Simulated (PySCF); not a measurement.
**C₆ coefficients of unlike pairs at TPSS**

Calculated with PySCF 2.14 from the dipole response of each species, C₆(A,B) = (3/π) ∫ α_A(iu) α_B(iu) du, in atomic units, from isotropic polarisabilities. For ions this is the dispersion term alone; charge-induced terms of lower order in 1/R come first.

```csv
species,configuration,basis,relativity,α (bohr³),C₆ (like pair)
Ra(2+),[Rn] (1S),aug-cc-pwCVTZ-X2C (12s11p9d5f),spin-free X2C,13.72,121.8
Fe+,[Ar] 3d6 4s1 (6D),aug-cc-pVTZ-DK (8s7p5d3f2g),spin-free X2C,26.08,132.8
Ne,[Ne] (1S),aug-cc-pwCVDZ (5s4p2d),none,2.131,4.831
```

Q: Estimate C₆ for Fe+ with Ra(2+).

A: The integral gives 113.9. The combination rule 2 C_A C_B / (C_A α_B/α_A + C_B α_A/α_B) gives 107.3 and the geometric mean 127.2.

No spin-orbit coupling is included.

The other pairs:

```tsv
pair	C₆
Ne, Ra(2+)	23.45
Ne, Fe+	20.23
```
